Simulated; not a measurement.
The mean radii <r> (bohr) of the occupied orbitals of an atom or ion are listed with their occupations. Method: Dirac Kohn-Sham, PBE, spin-unpolarised, spherical densities, finite nucleus; Fermi nuclear charge, rms radius of each element as measured or else 0.836 A^(1/3) + 0.57 fm; computed with a radial shooting solver on a logarithmic mesh with Libxc functionals.

orbital  occ.       <r>
1s1/2       2  0.008827
2s1/2       2   0.03612
2p1/2       2   0.02737
2p3/2       4   0.04195
3s1/2       2   0.09674
3p1/2       2   0.08863
3p3/2       4    0.1146
3d3/2       4   0.09734
3d5/2       6    0.1041
4s1/2       2    0.2075
4p1/2       2    0.2020
4p3/2       4    0.2483
4d3/2       4    0.2390
4d5/2       6    0.2506
4f5/2       6    0.2291
4f7/2       8    0.2345
5s1/2       2    0.4028
5p1/2       2    0.4054
5p3/2       4    0.4861
5d3/2       4    0.5008
5d5/2       6    0.5210
6s1/2       1    0.7244
5f5/2       6    0.5478
5f7/2       3    0.5570

Name the element and its charge.

Answer. Z = 118, oganesson, charge +30: Og30+ in [Xe] 4f14 5d10 5f(5/2: 6, 7/2: 3) 6s1. The 1s radius gives Z: for a bare nucleus <r> = (2 gamma + 1)/(2Z) with gamma = sqrt(1 - (Z/c)^2), 0.008546 bohr for Z = 118, and screening makes it slightly larger (0.008827 here). The occupations add up to 88, and the charge is Z minus that.

Cost: the run behind this took 0.19 s (wall time) on one thread (processor not recorded).
